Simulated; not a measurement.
Species: U. Configuration: [Rn] 5f3 7s2 7p1 (not the ground configuration). Calculated with a radial shooting solver on a logarithmic mesh with Libxc functionals: Dirac Kohn-Sham, LDA (Slater exchange, Perdew-Wang correlation), spin-unpolarised, spherical densities, finite nucleus; open shells are shared between the two j in proportion to 2j + 1; Fermi nuclear charge, rms radius 5.8571 fm.

X-ray form factor f0, the Fourier transform of the density (f0(0) = 92):

sin(theta)/lambda (1/angstrom),f0 (electrons)
0.05,90.017
0.1,85.895
0.15,81.465
0.2,77.068
0.25,72.766
0.3,68.672
0.4,61.419
0.5,55.382
0.6,50.244
0.8,41.870
1,35.450
1.25,29.251
1.5,24.353
2,17.736

Cost: the run behind this took 0.26 s of wall time on one thread (processor not recorded).
